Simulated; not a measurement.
Consider the ligand exchange at the Si–C bond: `C[SiH2]C(F)Cl` + `CBS` → `CBS[SiH2]C` + `FCCl`.

Isolated molecules relaxed with PBE0-D4/def2-TZVP; ΔE leaves out vibrations. CCSD(T)/CBS is the MP2 limit (def2-TZVPP, def2-QZVPP) plus CCSD(T) − MP2 in def2-TZVPP, frozen cores. This one scheme is used for every species. DFT in def2-TZVPP. Each species was taken in one conformer, which may not be the lowest.

```json
{"level": "PBE0-D4", "ΔE (kJ/mol)": "-73.4"}
{"level": "ωB97M-V", "ΔE (kJ/mol)": "-67.7"}
{"level": "CCSD/def2-TZVPP", "ΔE (kJ/mol)": "-70.4"}
{"level": "MP2/def2-QZVPP", "ΔE (kJ/mol)": "-77.5"}
```

Question: What does CCSD(T)/CBS give? (An estimate is asked.)

Answer: The calculation gave: -71.9 kJ/mol. The listed levels differ from it by -1.5, 4.2, 1.5, -5.6 kJ/mol.

Largest T1 diagnostic among the species: 0.013.

From PBE to PBE0 (25 % exact exchange), in def2-TZVPP and without D4, ΔE moves by −4.5 kJ/mol.

CCSD(T)/CBS has its own doubt, a few kJ/mol and more with outer-core shells, so smaller differences from it don't rank the levels.

Wall times of runs on species here (5 to 14 atoms): PBE0-D4/def2-TZVPP single point (4 runs), 0.6 to 3.8 s each; CCSD(T)/def2-TZVPP single point (4 runs), 2.4 s to 12 min each. They ran on 2 to 4 threads of Arm Neoverse V2 (where recorded). Some hosts were shared, and the program was a development build.
